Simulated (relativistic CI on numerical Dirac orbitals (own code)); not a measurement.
Electric-dipole lines of Rg89+

Calculated at this level of theory: Dirac-Coulomb-Breit CI, orbitals from a KLI potential per configuration, a model potential for QED, unscaled Slater integrals (own radial code, finite nucleus).

Configuration list (outside the closed core [Ne]): 3s²3p⁶3d⁴, 3s²3p⁵3d⁵, 3s²3p⁴3d⁶, 3s3p⁶3d⁵, 3p⁶3d⁶, 3s3p⁵3d⁶, 3s²3p⁶3d³4s, 3s²3p⁶3d³4p, 3s²3p⁴3d⁵4s, 3s²3p⁶3d³4d, 3s²3p⁵3d⁴4s, 3s²3p⁶3d³4f, 3s²3p⁴3d⁵4p, 3s²3p⁶3d²4s², 3s²3p⁵3d⁴4p, 3s²3p⁶3d²4s4p, 3s²3p⁶3d²4s4d, 3s²3p⁶3d³5s, 3s²3p⁶3d²4p², 3s²3p⁵3d³4s², 3s3p⁶3d⁴4s, 3s²3p⁶3d³5p, 3s²3p⁶3d²4p4d, 3s²3p⁵3d³4s4p, 3s²3p⁶3d³5d, 3s²3p⁶3d³5g, 3p⁶3d⁵4s. Levels of other configurations are missing.

| λ vac (Å) | Lower | Upper | A (s⁻¹) | E lower (eV) | E upper (eV) |
| --- | --- | --- | --- | --- | --- |
| 3.7362 | 3s²3p⁶3d⁴ ³H5 [10] | 3s²3p⁵3d⁵ ³F°4 [368] | 9.71e+13 | 960.44 | 4278.89 |
| 3.7392 | 3s²3p⁶3d⁴ ³G4 [14] | 3s²3p⁵3d⁵ ³D°3 [371] | 1.01e+14 | 976.90 | 4292.72 |
| 3.7401 | 3s²3p⁶3d⁴ ⁵D2 [6] | 3s²3p⁵3d⁵ ³D°3 [366] | 5.12e+13 | 950.15 | 4265.18 |
| 3.7426 | 3s²3p⁶3d⁴ ³F3 [12] | 3s²3p⁵3d⁵ ³F°2 [369] | 9.82e+13 | 976.25 | 4289.06 |
| 3.7445 | 3s²3p⁶3d⁴ ³H4 [8] | 3s²3p⁵3d⁵ ³D°3 [366] | 8.88e+13 | 954.06 | 4265.18 |
| 3.7505 | 3s²3p⁶3d⁴ ¹I6 [11] | 3s²3p⁵3d⁵ ³G°5 [367] | 1.69e+14 | 962.56 | 4268.35 |
| 3.7634 | 3s²3p⁶3d⁴ ⁵D1 [2] | 3s²3p⁵3d⁵ ³P°2 [349] | 6.36e+13 | 468.90 | 3763.38 |
| 3.7710 | 3s²3p⁶3d⁴ ¹G4 [3] | 3s²3p⁵3d⁵ ³D°3 [350] | 1.53e+14 | 484.59 | 3772.40 |
| 3.7890 | 3s²3p⁶3d⁴ ³F3 [5] | 3s²3p⁵3d⁵ ³D°3 [350] | 6.22e+13 | 500.16 | 3772.40 |
| 3.7941 | 3s²3p⁶3d⁴ ¹D2 [4] | 3s²3p⁵3d⁵ ³P°2 [349] | 8.61e+13 | 495.53 | 3763.38 |
| 3.7968 | 3s²3p⁶3d⁴ ³F4 [19] | 3s²3p⁵3d⁵ ³F°4 [368] | 9.67e+13 | 1013.38 | 4278.89 |
| 3.7994 | 3s²3p⁶3d⁴ ³F3 [5] | 3s²3p⁵3d⁵ ³P°2 [349] | 7.27e+13 | 500.16 | 3763.38 |
| 3.8062 | 3s²3p⁶3d⁴ ³H4 [8] | 3s²3p⁵3d⁵ ³H°5 [359] | 3.98e+13 | 954.06 | 4211.47 |
| 3.8106 | 3s²3p⁶3d⁴ ³G4 [14] | 3s²3p⁵3d⁵ ³H°4 [363] | 7.95e+13 | 976.90 | 4230.57 |
| 3.8137 | 3s²3p⁶3d⁴ ³H5 [10] | 3s²3p⁵3d⁵ ³H°5 [359] | 5.58e+13 | 960.44 | 4211.47 |
| 3.8195 | 3s²3p⁶3d⁴ ³H5 [10] | 3s²3p⁵3d⁵ ³F°4 [357] | 4.70e+13 | 960.44 | 4206.55 |
| 3.8210 | 3s²3p⁶3d⁴ ¹I6 [11] | 3s²3p⁵3d⁵ ³H°6 [358] | 8.50e+13 | 962.56 | 4207.33 |
| 3.8265 | 3s²3p⁶3d⁴ ³H4 [8] | 3s²3p⁵3d⁵ ³D°3 [356] | 5.70e+13 | 954.06 | 4194.16 |
| 3.9186 | 3s²3p⁵3d⁵ ³H°6 [32] | 3s3p⁶3d⁵ ³G5 [377] | 9.95e+13 | 1473.26 | 4637.21 |
| 3.9243 | 3s²3p⁵3d⁵ ³F°4 [16] | 3s3p⁶3d⁵ ³D3 [353] | 1.68e+14 | 1001.75 | 4161.12 |
| 3.9306 | 3s²3p⁵3d⁵ ⁵F°5 [34] | 3s3p⁶3d⁵ ³F4 [375] | 1.44e+14 | 1474.27 | 4628.58 |
| 3.9325 | 3s²3p⁵3d⁵ ³H°6 [32] | 3s3p⁶3d⁵ ³H6 [374] | 6.55e+13 | 1473.26 | 4626.04 |
| 3.9350 | 3s²3p⁵3d⁵ ⁷P°4 [29] | 3s3p⁶3d⁵ ⁷S3 [373] | 1.54e+14 | 1460.78 | 4611.62 |
| 3.9380 | 3s²3p⁵3d⁵ ³I°7 [35] | 3s3p⁶3d⁵ ³H6 [374] | 8.15e+13 | 1477.62 | 4626.04 |
| 11.325 | 3s²3p⁶3d⁴ ³H4 [8] | 3s²3p⁵3d⁵ ³G°3 [124] | 6.41e+12 | 954.06 | 2048.81 |
| 11.360 | 3s²3p⁶3d⁴ ³F4 [19] | 3s²3p⁵3d⁵ ³D°3 [143] | 1.11e+13 | 1013.38 | 2104.83 |
| 11.365 | 3s²3p⁶3d⁴ ¹I6 [11] | 3s²3p⁵3d⁵ ¹H°5 [128] | 9.81e+12 | 962.56 | 2053.45 |
| 11.369 | 3s²3p⁶3d⁴ ⁵D2 [6] | 3s²3p⁵3d⁵ ⁵P°1 [119] | 1.06e+13 | 950.15 | 2040.69 |
| 11.379 | 3s²3p⁶3d⁴ ¹D2 [4] | 3s²3p⁵3d⁵ ³D°1 [68] | 1.09e+13 | 495.53 | 1585.07 |
| 11.393 | 3s²3p⁶3d⁴ ³H6 [26] | 3s²3p⁵3d⁵ ³G°5 [188] | 1.13e+13 | 1446.73 | 2534.95 |
| 11.398 | 3s²3p⁶3d⁴ ³F3 [5] | 3s²3p⁵3d⁵ ³D°2 [69] | 1.03e+13 | 500.16 | 1587.90 |
| 11.405 | 3s²3p⁵3d⁵ ³F°4 [16] | 3s²3p⁴3d⁶ ³F4 [139] | 6.92e+12 | 1001.75 | 2088.81 |
| 11.414 | 3s²3p⁶3d⁴ ¹G4 [3] | 3s²3p⁵3d⁵ ¹G°4 [64] | 1.09e+13 | 484.59 | 1570.87 |
| 11.414 | 3s²3p⁶3d⁴ ⁵D1 [2] | 3s²3p⁵3d⁵ ³D°1 [60] | 1.13e+13 | 468.90 | 1555.11 |
| 11.431 | 3s²3p⁶3d⁴ ³H5 [10] | 3s²3p⁵3d⁵ ³G°4 [123] | 8.96e+12 | 960.44 | 2045.12 |
| 11.440 | 3s²3p⁶3d⁴ ¹G4 [3] | 3s²3p⁵3d⁵ ³F°3 [63] | 8.32e+12 | 484.59 | 1568.38 |
| 11.464 | 3s²3p⁶3d⁴ ³F3 [5] | 3s²3p⁵3d⁵ ³F°3 [67] | 8.50e+12 | 500.16 | 1581.67 |
| 11.492 | 3s²3p⁶3d⁴ ³P0 [1] | 3s²3p⁵3d⁵ ³D°1 [23] | 1.00e+13 | 0.00 | 1078.91 |
| 11.514 | 3s²3p⁶3d⁴ ¹D2 [4] | 3s²3p⁵3d⁵ ³D°2 [66] | 9.21e+12 | 495.53 | 1572.31 |
| 11.613 | 3s²3p⁵3d⁵ ³I°7 [35] | 3s²3p⁴3d⁶ ³I7 [198] | 7.05e+12 | 1477.62 | 2545.24 |
| 11.624 | 3s²3p⁶3d⁴ ³H5 [10] | 3s²3p⁵3d⁵ ³H°5 [112] | 7.72e+12 | 960.44 | 2027.02 |
| 11.634 | 3s²3p⁶3d⁴ ³F4 [19] | 3s²3p⁵3d⁵ ³F°4 [137] | 8.05e+12 | 1013.38 | 2079.09 |
| 11.644 | 3s²3p⁶3d⁴ ¹I6 [11] | 3s²3p⁵3d⁵ ¹I°6 [113] | 8.44e+12 | 962.56 | 2027.34 |
| 11.771 | 3s²3p⁶3d⁴ ¹G4 [3] | 3s²3p⁵3d⁵ ³G°5 [56] | 2.28e+12 | 484.59 | 1537.89 |
| 11.843 | 3s²3p⁶3d⁴ ³F3 [5] | 3s²3p⁵3d⁵ ³F°4 [58] | 3.31e+12 | 500.16 | 1547.02 |

Terms are leading LS components. Brackets give the number of a level in order of energy, since labels repeat. The list gives strong lines, with weight on those to low levels, without lines whose two gauges differ by over a factor of 2.5, among the lowest 400 of 9888 levels, so that lines to higher ones, which can be the strongest, are missing. Levels whose partners in the same complex of configurations lie outside the list can be far off, and so can their lines. Rates are taken at the computed energies, electric ones in the length gauge.

At this charge energies of transitions that change n are usually good to better than 1 %, and those within a shell (Δn = 0) to a few per cent.

LS names give the leading component of a level, which can be under half, so a name can repeat, a term be missing and a line seem to break the LS rules.

Time and hardware: the run behind this needed 13 s of wall time on one thread (processor not recorded).
